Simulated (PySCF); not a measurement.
GaH3OSe2. Atoms are numbered in the order given.

```xyz
7

Ga    -0.5466     0.0040     0.0000
O     -2.3314     0.1252     0.0000
H     -2.8127    -0.7119     0.0000
Se     0.5060    -2.0933     0.0000
H      1.8470    -1.4781     0.0000
Se     0.5148     2.0817     0.0000
H      1.8548     1.4626     0.0000
```

The structure is a stationary point at B3LYP-D3(BJ)/def2-SVP. Other conformers were not sampled.

The numbers are results of ωB97X/def2-TZVP (PySCF), not measurements.

Atomic charges (e):

| atom | Mulliken | IAO | meta-Löwdin |
|---|---|---|---|
| Ga1 | 0.46 | 0.69 | [?] |
| O2 | -0.55 | -0.76 | -0.71 |
| H3 | 0.32 | 0.36 | [?] |
| Se4 | -0.24 | -0.21 | -0.20 |
| H5 | 0.12 | 0.06 | [?] |
| Se6 | -0.22 | -0.18 | -0.17 |
| H7 | 0.11 | 0.05 | [?] |

### Question
Some entries are withheld; supply them. (Estimate from the structure and the level; the computed values follow.)

### Answer

- Ga1, meta-Löwdin: 0.61
- H3, meta-Löwdin: 0.34
- H5, meta-Löwdin: 0.07
- H7, meta-Löwdin: 0.06
